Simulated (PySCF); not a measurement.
## PBE0 beside CCSD(T) along the halogens: bonds to Tl

PBE0 and CCSD(T) in PySCF with def2-SVP on every atom (core potentials on I, Tl, At), for the lowest determinant that a PBE0 search found; no spin–orbit coupling.

```tsv
molecule	state (unpaired electrons)	PBE0 Re (Å)	PBE0 ωe (cm⁻¹)	PBE0 De (eV)	CCSD(T) Re (Å)	CCSD(T) ωe (cm⁻¹)	CCSD(T) De (eV)
TlF	singlet (closed shell)	2.095	512	4.86	?	?	?
TlCl	singlet (closed shell)	2.519	298	4.33	2.520	302	3.88
TlBr	singlet (closed shell)	2.668	195	4.01	2.678	196	3.67
TlI	singlet (closed shell)	2.867	149	3.57	2.883	150	3.23
TlAt	singlet (closed shell)	2.944	126	3.35	2.967	126	3.07
```

Question: Estimate the CCSD(T) values of TlF by adding the mean shift from PBE0 to CCSD(T) of the other rows, and compare with the calculation.

Answer: The mean shifts are +1.2 pm, +2 cm⁻¹ and -0.35 eV, which give 2.107 Å, 514 cm⁻¹ and 4.51 eV. CCSD(T)/def2-SVP gives Re = 2.095 Å, ωe = 516 cm⁻¹, De = 4.55 eV.

Question: What are the mean differences of PBE0 from CCSD(T) over the whole series?

Answer: Re -1.0 pm, ωe -2 cm⁻¹, De +0.34 eV.

In a basis of this size CCSD(T) is itself not converged; it tends to give bonds that are too long and too weak.

Correlated steps freeze the inner cores (5 to 13 orbitals); shallow outer-core shells are correlated. Correlated levels converge slowly with the basis: in double zeta they bind strong bonds too weakly, by up to about 1 eV, and carry superposition errors of some tenths. Spin–orbit coupling is left out, which matters for elements this heavy, above all for dissociation energies. Where the molecule has an RHF reference, its open-shell atoms are computed with UHF.
